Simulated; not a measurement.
Computed order of ionisation of strontium. At each step one electron was removed from each of the four highest sub-shells of the ion before, moves of one valence electron (up to charge 6) and the configuration listed by NIST were tried, and the lowest configuration was kept. All-electron calculation, Dirac Kohn-Sham, PBE, spin-unpolarised, spherical densities, finite nucleus; Fermi nuclear charge, rms radius of each element as measured or else 0.836 A^(1/3) + 0.57 fm. Program: a radial shooting solver on a logarithmic mesh with Libxc functionals. Sub-shells are occupied by j as written (lower j first in brackets).

species        lowest configuration found  NIST configuration  margin to the next tried (eV)  IE (eV)  NIST IE (eV)       kind
Sr                               [Kr] 5s2                same                          2.252    5.885         5.695       exp.
Sr+                              [Kr] 5s1                same                          1.731   11.005        11.030       exp.
Sr2+                                 [Kr]                same                         23.907   42.849        42.884       exp.
Sr3+     [Ar] 3d10 4s2 4p(1/2: 2, 3/2: 3)                same                          1.289   56.835        56.280  semi-emp.
Sr4+     [Ar] 3d10 4s2 4p(1/2: 2, 3/2: 2)                same                          1.398   71.562            71  semi-emp.
Sr5+     [Ar] 3d10 4s2 4p(1/2: 2, 3/2: 1)                same                          1.512   86.938            88     theory
Sr6+     [Ar] 3d10 4s2 4p(1/2: 2, 3/2: 0)                same                          1.630   104.63           104     theory
Sr7+     [Ar] 3d10 4s2 4p(1/2: 1, 3/2: 0)                same                         20.281   121.30         121.2  semi-emp.
Sr8+                        [Ar] 3d10 4s2                same                         20.837   159.80         158.3  semi-emp.
Sr9+                        [Ar] 3d10 4s1                same                         115.14   178.53         177.3       exp.
Sr10+                           [Ar] 3d10                same                         120.43   323.71         324.1       exp.
Sr11+             [Ar] 3d(3/2: 4, 5/2: 5)                same                          2.001   366.86           362     theory
Sr12+             [Ar] 3d(3/2: 4, 5/2: 4)                same                          2.100   411.77           408     theory
Sr13+             [Ar] 3d(3/2: 4, 5/2: 3)                same                          2.203   458.39           454     theory

Reference values: NIST Atomic Spectra Database (exp. = measured, semi-emp. = semi-empirical, theory = theoretical value adopted there). Spin polarisation and multiplet splitting are left out, so open shells lie too high by an amount that depends on their filling.

Beside tabulated values, note that spin-unpolarised runs miss the spin-polarisation part of the exchange energy of open shells.

Timing: 15 timed runs behind this took 0.07 to 3.6 s of wall time each (median 0.09 s), on one thread (processor not recorded).
